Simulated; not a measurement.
Q: Coulomb parameter of the 4f shell of the gadolinium ion Gd3+ in the model configuration [Xe] 4f6 6p1, as a second difference U = [E(n + 0.5) + E(n - 0.5) - 2 E(n)] / (0.5)^2 with all orbitals relaxed. "Bare": the charge of the atom changes with n. "Screened": the 6p shell takes up the change at fixed total charge, which measures U(4f,4f) + U(6p,6p) - 2 U(4f,6p). Method: scalar-relativistic Kohn-Sham, r2SCAN, spin-unpolarised, spherical densities, finite nucleus; meta-GGA in the generalised Kohn-Sham scheme; Fermi nuclear charge, rms radius 5.1569 fm; computed with a radial shooting solver on a logarithmic mesh with Libxc functionals. Estimate both.

A: U(bare) = 20.109 eV, U(screened by 6p) = 9.576 eV, against the Slater integral F0(4f,4f) = 31.311 eV with frozen orbitals.

Run times: 5 timed runs behind this took 0.12 to 0.13 s of wall time each (median 0.13 s), on one thread (processor not recorded).
